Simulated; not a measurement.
Species: Cm II. Configuration: [Rn] 5f7.5 7s1.5 (fractional occupations, a model configuration).

Method: scalar-relativistic Kohn-Sham, PBE, spin-polarised, spherical densities, point nucleus; open shells are filled with parallel spins first (spin-orbit coupling, left out, can overturn this in heavy ions); computed with a radial shooting solver on a logarithmic mesh with Libxc functionals.

Energy parts (hartree):
| part | energy |
|---|---|
| total | -31225.7481 |
| kinetic | 37515.8877 |
| electron-nucleus | -79749.1464 |
| Hartree | 11517.7293 |
| exchange-correlation | -510.2187 |

Orbitals (lengths in bohr, moments of r in powers of bohr; r(max) is where P^2 peaks):
| orbital | occ. | eigenvalue (hartree) | r(max) | <r^4> | <r^2> |
|---|---|---|---|---|---|
| 1s up | 1 | -4740.294 | 0.007486 | 1.547e-07 | 0.0002308 |
| 1s down | 1 | -4740.294 | 0.007486 | 1.547e-07 | 0.0002308 |
| 2s up | 1 | -901.2406 | 0.04511 | 0.00002075 | 0.003430 |
| 2s down | 1 | -901.2398 | 0.04511 | 0.00002075 | 0.003430 |
| 2p up | 3 | -736.0312 | 0.03909 | 0.00001985 | 0.003149 |
| 2p down | 3 | -736.0304 | 0.03909 | 0.00001985 | 0.003149 |
| 3s up | 1 | -230.8695 | 0.1281 | 0.0007306 | 0.02199 |
| 3s down | 1 | -230.8422 | 0.1281 | 0.0007305 | 0.02199 |
| 3p up | 3 | -185.5185 | 0.1321 | 0.0009046 | 0.02405 |
| 3p down | 3 | -185.4896 | 0.1321 | 0.0009044 | 0.02404 |
| 3d up | 5 | -148.9810 | 0.1082 | 0.0007026 | 0.02010 |
| 3d down | 5 | -148.9584 | 0.1082 | 0.0007024 | 0.02010 |
| 4s up | 1 | -60.50227 | 0.2846 | 0.01444 | 0.1006 |
| 4s down | 1 | -60.48463 | 0.2846 | 0.01444 | 0.1006 |
| 4p up | 3 | -45.72776 | 0.3065 | 0.02056 | 0.1190 |
| 4p down | 3 | -45.71326 | 0.3066 | 0.02055 | 0.1189 |
| 4d up | 5 | -31.83327 | 0.3092 | 0.02551 | 0.1291 |
| 4d down | 5 | -31.81714 | 0.3092 | 0.02547 | 0.1291 |
| 4f up | 7 | -17.43461 | 0.2663 | 0.02744 | 0.1250 |
| 4f down | 7 | -17.40849 | 0.2664 | 0.02734 | 0.1249 |
| 5s up | 1 | -13.93930 | 0.5852 | 0.2474 | 0.4208 |
| 5s down | 1 | -13.85310 | 0.5843 | 0.2449 | 0.4187 |
| 5p up | 3 | -9.29358 | 0.6531 | 0.4148 | 0.5399 |
| 5p down | 3 | -9.18050 | 0.6517 | 0.4100 | 0.5366 |
| 5d up | 5 | -4.66317 | 0.7327 | 0.8217 | 0.7390 |
| 5d down | 5 | -4.52623 | 0.7302 | 0.8154 | 0.7349 |
| 6s up | 1 | -2.30650 | 1.232 | 5.862 | 2.020 |
| 6s down | 1 | -2.17435 | 1.237 | 6.146 | 2.062 |
| 6p up | 3 | -1.20062 | 1.485 | 15.19 | 3.176 |
| 6p down | 3 | -1.10264 | 1.501 | 16.62 | 3.306 |
| 5f up | 7 | -0.48806 | 0.9229 | 7.842 | 1.876 |
| 7s up | 1 | -0.37326 | 3.104 | 288.1 | 13.94 |
| 5f down | 0.5 | -0.35247 | 0.9213 | 11.05 | 2.098 |
| 7s down | 0.5 | -0.34242 | 3.188 | 330.3 | 14.87 |

The highest occupied level is 7s down at -9.318 eV. Summed over all electrons, <r^2> = 74.89 bohr^2, which gives a Langevin (diamagnetic) susceptibility term of -59.3 x 10^-6 cm^3/mol. The density falls to 0.001 e/bohr^3 at r = 4.67 bohr.

Time and hardware: the calculation behind this took 0.46 s of wall time on one thread (processor not recorded).
